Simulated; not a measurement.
Input:

Input:
```yaml
crystal:
  periodic: [false, false, false]
  atoms:
    - {symbol: Ba, position_ang: [-0.03955420, 0.19697290, 0.22970621]}
    - {symbol: F, position_ang: [-0.13682020, 0.80481059, -1.97499508]}
    - {symbol: F, position_ang: [0.38293525, -2.03041977, 0.54571198]}
basis:
  gaussian:
    orbitals: def2-TZVPD
hamiltonian:
  xc: {name: B97M-V}
total_charge: -1
magnetization: {spin_polarized: true, initial_magnetization: 1}
output: {forces: true}
```

### Question
Predict the final energy.

### Answer
-225.37896 Eh (B97M-V/def2-TZVPD). The basis has 120 functions.
